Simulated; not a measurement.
All-electron atom: Rn2+ in [Xe] 4f14 5d10 6s1 6p5 (not the ground configuration).

All-electron calculation, scalar-relativistic Kohn-Sham, Wu-Cohen GGA, spin-polarised, spherical densities, point nucleus; open shells are filled with parallel spins first (spin-orbit coupling, left out, can overturn this in heavy ions). Program: a radial shooting solver on a logarithmic mesh with Libxc functionals.

Energy parts (eV):
part                       energy
total                  -640920.97
kinetic                 735569.93
electron-nucleus      -1606906.47
Hartree                 241773.63
exchange-correlation    -11358.07

Orbitals (lengths in bohr, moments of r in powers of bohr; r(90%) holds 90 % of the orbital's charge):
| orbital | occ. | eigenvalue (eV) | r(90%) | <1/r> | <r^2> | <r> |
|---|---|---|---|---|---|---|
| 1s up | 1 | -98667.02 | 0.0277 | 109.5 | 0.0003148 | 0.01503 |
| 1s down | 1 | -98666.95 | 0.0277 | 109.5 | 0.0003148 | 0.01503 |
| 2s up | 1 | -17984.28 | 0.0985 | 25.74 | 0.004747 | 0.06322 |
| 2s down | 1 | -17984.24 | 0.0985 | 25.74 | 0.004747 | 0.06322 |
| 2p up | 3 | -15247.88 | 0.0947 | 22.18 | 0.004119 | 0.05800 |
| 2p down | 3 | -15247.84 | 0.0947 | 22.18 | 0.004119 | 0.05800 |
| 3s up | 1 | -4426.983 | 0.239 | 9.525 | 0.03046 | 0.1631 |
| 3s down | 1 | -4426.938 | 0.239 | 9.525 | 0.03046 | 0.1631 |
| 3p up | 3 | -3653.599 | 0.248 | 8.505 | 0.03196 | 0.1660 |
| 3p down | 3 | -3653.552 | 0.248 | 8.505 | 0.03196 | 0.1660 |
| 3d up | 5 | -2913.968 | 0.233 | 7.949 | 0.02652 | 0.1506 |
| 3d down | 5 | -2913.924 | 0.233 | 7.949 | 0.02652 | 0.1506 |
| 4s up | 1 | -1071.837 | 0.510 | 4.126 | 0.1434 | 0.3566 |
| 4s down | 1 | -1071.763 | 0.510 | 4.126 | 0.1434 | 0.3566 |
| 4p up | 3 | -818.7198 | 0.552 | 3.679 | 0.1654 | 0.3817 |
| 4p down | 3 | -818.6398 | 0.552 | 3.679 | 0.1654 | 0.3817 |
| 4d up | 5 | -541.1143 | 0.592 | 3.317 | 0.1832 | 0.3988 |
| 4d down | 5 | -541.0249 | 0.592 | 3.318 | 0.1832 | 0.3988 |
| 4f up | 7 | -238.5412 | 0.639 | 2.951 | 0.1963 | 0.4071 |
| 4f down | 7 | -238.4453 | 0.639 | 2.951 | 0.1962 | 0.4071 |
| 5s up | 1 | -223.4162 | 1.09 | 1.793 | 0.6602 | 0.7683 |
| 5s down | 1 | -223.2223 | 1.09 | 1.794 | 0.6597 | 0.7680 |
| 5p up | 3 | -149.4674 | 1.25 | 1.545 | 0.8512 | 0.8701 |
| 5p down | 3 | -149.2299 | 1.24 | 1.546 | 0.8489 | 0.8692 |
| 5d up | 5 | -67.8367 | 1.58 | 1.224 | 1.315 | 1.073 |
| 5d down | 5 | -67.3615 | 1.57 | 1.230 | 1.302 | 1.068 |
| 5f up | 0 | -6.9650 | 5.11 | 0.4524 | 11.49 | 3.018 |
| 6s up | 1 | -42.2641 | 2.56 | 0.7221 | 3.592 | 1.793 |
| 6s down | 0 | -40.8940 | 2.56 | 0.7235 | 3.598 | 1.793 |
| 6p up | 3 | -26.3671 | 3.17 | 0.5764 | 5.462 | 2.207 |
| 6p down | 2 | -25.0536 | 3.22 | 0.5711 | 5.585 | 2.230 |
| 6d up | 0 | -11.2677 | 4.95 | 0.3758 | 12.71 | 3.347 |
| 6d down | 0 | -10.5570 | 5.15 | 0.3601 | 13.70 | 3.472 |
| 7s up | 0 | -11.9486 | 5.81 | 0.3091 | 18.80 | 4.111 |
| 7s down | 0 | -11.5640 | 5.92 | 0.3023 | 19.52 | 4.190 |

The highest occupied level is 6p down at -25.054 eV. The configuration is held as typed, so some empty levels lie below it. Spin moment in Bohr magnetons: 2. Summed over all electrons, <r^2> = 57.07 bohr^2, which gives a Langevin (diamagnetic) susceptibility term of -45.2 x 10^-6 cm^3/mol. The density falls to 0.001 e/bohr^3 at r = 4.04 bohr.

Run time: the run behind this needed 0.38 s of wall time on one thread (processor not recorded).
